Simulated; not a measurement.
The numbers below are computed, except where a source is named.
Polarisability of the calcium ion Ca2+, [Ar], at imaginary frequency. Level of theory: scalar-relativistic Kohn-Sham, LB94 model potential, spin-polarised, spherical densities, finite nucleus; Fermi nuclear charge, rms radius 3.4776 fm (a radial shooting solver on a logarithmic mesh with Libxc functionals). Response by self-consistent Sternheimer equations with the Hartree and adiabatic LDA kernel, the relativistic mass of each level held fixed and spin-orbit coupling left out.

| w (hartree) | alpha1(iw) (bohr^3) | alpha2(iw) (bohr^5) |
|---|---|---|
| 0.00266 | 3.392 | 7.574 |
| 0.0143 | 3.391 | 7.574 |
| 0.0360 | 3.389 | 7.571 |
| 0.0697 | 3.381 | 7.561 |
| 0.118 | 3.362 | 7.536 |
| 0.186 | 3.320 | 7.480 |
| 0.280 | 3.233 | 7.365 |
| 0.413 | 3.066 | 7.136 |
| 0.605 | 2.767 | 6.703 |
| 0.892 | 2.285 | 5.937 |
| 1.35 | 1.636 | 4.726 |
| 2.12 | 0.9590 | 3.143 |
| 3.59 | 0.4420 | 1.584 |
| 6.94 | 0.1539 | 0.5315 |
| 17.5 | 0.03483 | 0.09359 |

Static values: alpha1 = 3.392 bohr^3 (0.5026 angstrom^3; uncoupled 5.338), alpha2 = 7.574 bohr^5, alpha3 = 35.48 bohr^7. C6 = 11.34, C8 = 145.4, triple-dipole C9 = 28.34 atomic units. One-pole (London) frequency 4 C6 / (3 alpha1^2) = 1.314 hartree, against 1.851 for minus the highest occupied eigenvalue.

Run time: the calculation behind this needed 0.41 s of wall time on one thread (processor not recorded).
